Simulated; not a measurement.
# Appearance energy of a fragment ion: Si(CH3)(SiH3)Cl2 → [SiH3]+ + Si(CH3)Cl2 + e⁻

Gas-phase species: Si(CH3)(SiH3)Cl2, singlet; [SiH3]+ `[SiH3+]`, singlet; Si(CH3)Cl2, doublet. 

Shapes, held fixed at every level: PBE0-D4/def2-TZVP. Programs: an electronic-structure code. Electronic energies: no zero-point or thermal term.

```
               level                    kind  ΔE (eV)  less CCSD(T)/CBS estimate
         HF/def2-SVP            Hartree–Fock   +10.10                      -1.47
   PBE-D4/def2-TZVPP                     GGA   +11.49                      -0.08
 BHLYP-D4/def2-TZVPP           global hybrid   +11.36                      -0.21
  wB97X-V/def2-TZVPP  range-separated hybrid   +11.53                      -0.04
    CCSD(T)/def2-SVP   coupled cluster or CI   +11.14                      -0.43
     CCSD/def2-TZVPP   coupled cluster or CI   +11.30                      -0.27
CCSD(T)/CBS estimate   coupled cluster or CI   +11.57                       0.00
```

The highest level, CCSD(T)/CBS estimate, gives ΔE = +11.57 eV; the levels span +10.10 to +11.57. The column of differences is taken from that level and isn't an error. No measured value is set beside it here. Open shells run unrestricted. The CBS estimate extrapolates MP2 from def2-TZVPP and def2-QZVPP and adds CCSD(T) − MP2 in the triple-zeta set, cores frozen. The onset seen in experiment also holds zero-point changes and kinetic shifts. CCSD(T)/CBS estimate lies outside the range of the other correlated levels here, so it shouldn't be taken on trust.

Cost: 21 timed runs behind this (inputs of 4 to 11 atoms) took 0.15 s to 3.5 min of wall time each (median 3.2 s), on 2 to 4 threads of Intel Xeon 6975P-C (where recorded). Of these: PBE-D4/def2-TZVPP single point (3 runs), 0.3 to 3.2 s each; PBE0-D4/def2-TZVP vibrational analysis (3 runs), 2 s to 3.2 min each. This isn't a like-for-like benchmark. Some hosts were shared, and the program was a development build.
